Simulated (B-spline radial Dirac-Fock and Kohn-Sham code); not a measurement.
**No⁺: non-radiative channels of the 1s vacancy**

System: No⁺, configuration [Rn] 5f14 7s1.

The run's input, task.json:

```json
{"items": [{
  "Z": 102,
  "q": 1,
  "cfg": [[1, 0, 2], [2, 0, 2], [2, 1, 6], [3, 0, 2], [3, 1, 6], [3, 2, 10], [4, 0, 2], [4, 1, 6], [4, 2, 10], [4, 3, 14], [5, 0, 2], [5, 1, 6], [5, 2, 10], [5, 3, 14], [6, 0, 2], [6, 1, 6], [7, 0, 1]],
  "A": 259,
  "rrms": 5.8989,
  "do": ["binding", "quiet", "decay"],
  "holes": ["K", "L1", "L2", "L3", "M1", "M2", "M3", "M4", "M5", "N1", "N2", "N3", "N4", "N5", "N6", "N7"]
}]}
```

Command: `python xray_run.py task.json out`

The computed values come from a radial B-spline solver: one-electron (LDA, Dirac) transition rates at Dirac-Fock energies. Kinetic energies are configuration averages from the vacuum level; the two-hole energies are estimated from single-hole states. The rates lack the Breit term, which in heavy atoms raises K-L1L1 and K-L1L2.

```csv
transition,kinetic energy (eV),width (meV),share (%)
K-L1L1,90351.2,290,11.4
K-L1L2,91324.6,503,19.9
K-L1L3,97792.7,191,7.5
K-L2L3,98691.5,397,15.7
K-L3L3,105145.3,107,4.2
K-L1M1,112133.7,121,4.8
K-L1M2,112554.9,120,4.7
K-L2M1,113092.0,84.0,3.3
K-L2M3,115075.8,87.6,3.5
K-L3M2,119936.7,71.3,2.8
```

The listed channels hold 78 % of the non-radiative rate. Summed by principal shells, of 2.53 eV in all: KLL 59.6 %, KLM 26.0 %, KLN 7.1 %, KMM 2.7 %, KLO 1.9 %, KMN 1.5 %.
